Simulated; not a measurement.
`C[SiH2][GeH2][SH]` → `[CH3][GeH2][SH]` + `[SiH2]`  (silylene formation by 1,1-elimination)

Program: an electronic-structure code. Geometries: PBE0-D4/def2-TZVP. ΔE: electronic, gas phase. CBS: MP2 limit from def2 TZ/QZ plus the TZ coupled-cluster correction, frozen cores. This one scheme is used for every species. For Ge outer-core shells are correlated without core-valence functions, which leaves a few kJ/mol of doubt a bond. Scalar relativity is left out up to krypton. One conformer a species, not always the lowest.

`C[SiH2][GeH2][SH]`:

Cartesian coordinates in Å:
```
C 1.447 0.295 1.141
Si 0.306 -0.972 0.370
Ge -0.844 0.003 -1.472
S -1.930 1.812 -0.719
H 2.234 0.584 0.441
H 1.920 -0.103 2.042
H 0.886 1.192 1.411
H -0.732 -1.414 1.344
H 1.056 -2.178 -0.080
H 0.103 0.582 -2.538
H -1.842 -0.944 -2.168
H -2.605 1.143 0.230
```

`[CH3][GeH2][SH]`:

Cartesian coordinates in Å:
```
C -0.701 -0.711 0.974
Ge 0.611 0.112 -0.203
S -0.566 1.339 -1.647
H -0.198 -1.332 1.716
H -1.382 -1.335 0.395
H -1.275 0.059 1.489
H 1.426 -0.943 -0.974
H 1.579 1.025 0.574
H 0.506 1.785 -2.322
```

`[SiH2]`:

Z-matrix (Å, degrees):
```
Si
H 1 1.525
H 1 1.525 2 91.2
```

```
         level  ΔE (kJ/mol)
  HF/CBS(def2)        233.1
CCSD/CBS(def2)        256.6
```

Q: What does CCSD(T)/CBS give? (An estimate is asked.)

A: Computed: +262.1 kJ/mol. The listed levels differ from it by -29.0, -5.5 kJ/mol.

Largest T1 diagnostic among the species: 0.014.

The D4 term adds +14.8 kJ/mol with B3LYP and +8.3 kJ/mol with PBE0; it sums over pairs of atoms, weighted by their polarisabilities, and B3LYP, whose exchange is more repulsive, gets the larger term. From PBE to PBE0 (25 % exact exchange), in def2-TZVPP and without D4, ΔE moves by +6.1 kJ/mol.

B3LYP here is the variant with VWN-RPA as its local correlation; programs differ in this.

CCSD(T)/CBS has its own doubt, a few kJ/mol and more with outer-core shells, so smaller differences from it don't rank the levels.

Wall times of runs on species here (3 to 12 atoms): PBE0-D4/def2-TZVPP single point (3 runs), 0.25 to 5.5 s each on 2 to 4 threads; CCSD(T)/def2-TZVPP single point (3 runs), 0.35 s to 5.3 min each on 2 to 4 threads, plus one NVIDIA H100 GPU for one of the runs; PBE0-D4/def2-TZVP relaxation (3 runs), 1.3 to 46 s each on 2 to 4 threads; PBE0-D4/def2-TZVP vibrational analysis (2 runs), 0.9 to 91 s each on 2 threads. They ran on AMD EPYC 7R13 or Arm Neoverse V1 (where recorded). Some hosts and some GPUs were shared, so the times are rough. The program was a development build.
